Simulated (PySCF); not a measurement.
C4H12O2Si2.
Atom-mapped SMILES: `[SiH3:1][O:2][C@@H:3]1[CH2:4][SiH2:5][CH2:6][CH2:7][O:8]1` (hydrogens: H9, H10, H11 on Si1; H12 on C3; H13, H14 on C4; H15, H16 on Si5; H17, H18 on C6; H19, H20 on C7)

Method used: PySCF, TDDFT PBE0/def2-SVPD, vertical, gas phase, core orbitals frozen in the response. The structure is a single PBE0-D3(BJ)/def2-SVP conformer in the gas phase; no vibrational or solvent corrections.

```tsv
state	E (eV)	E (hartree)	f	main configurations (H = HOMO, L = LUMO)
S1	6.86	0.2522	0.0024	H→L (95%)
S2	7.32	0.2690	0.0010	H-1→L (54%), H-3→L (23%)
S3	7.42	0.2728	0.0041	H-2→L (76%), H-3→L (10%)
S4	7.51	0.2759	0.0057	H→L+1 (32%), H-1→L (32%), H-2→L (11%)
S5	7.53	0.2766	0.0020	H→L+2 (93%)
S6	7.60	0.2792	0.0068	H→L+1 (42%), H-3→L (39%)
S7	7.81	0.2870	0.011	H→L+3 (79%)
S8	7.91	0.2907	0.015	H-1→L+2 (46%), H→L+4 (23%), H→L+5 (13%)
S9	7.95	0.2922	0.016	H→L+4 (34%), H-1→L+2 (22%), H→L+5 (17%)
S10	8.03	0.2953	0.065	H-1→L+1 (31%), H-1→L+2 (20%), H-2→L+1 (18%)
```

Triplets (Tamm–Dancoff): T1 6.72 eV, H→L (83%), H-3→L (8%); T2 7.05 eV, H-3→L (37%), H-1→L (26%), H→L (9%); T3 7.19 eV, H-2→L (68%), H-3→L (9%); T4 7.28 eV, H-1→L (39%), H-1→L+2 (15%), H-1→L+1 (13%).

The lowest singlet lies at 6.86 eV (181 nm, vacuum ultraviolet) and is very weak; its leading configuration is HOMO→LUMO (95%). The most intense listed level is S10 at 8.03 eV (154 nm, f = 0.065), 1.17 eV above S1. It is the last of those listed, so stronger ones may follow. Löwdin shares by element: HOMO oxygen 42% or more, carbon 26% or more (atoms not listed hold the other 31%); LUMO silicon 30% or more, hydrogen 16% or more, oxygen 8% or more (atoms not listed hold the other 46%). The listed states span 1.17 eV, and the widest gap between neighbours is 0.46 eV (S1 to S2). Of the 10 states listed, 4 reach f = 0.01 and none stays under 0.0005. Orbital energies (eV): HOMO-3 -8.67, HOMO-2 -8.43, HOMO-1 -8.24, HOMO -7.80, LUMO 0.16, LUMO+1 0.67, LUMO+2 0.80. All these states lie below the vertical ionisation energy of 9.59 eV (ΔSCF). Singlets were solved by full linear response, triplets in the Tamm–Dancoff approximation.

On Arm Neoverse N1, one thread, shared host with 64 logical CPUs at a one-minute load of 61, this took 16 min wall (grids of density and orbitals included) and 1.1 GiB of memory at its peak.
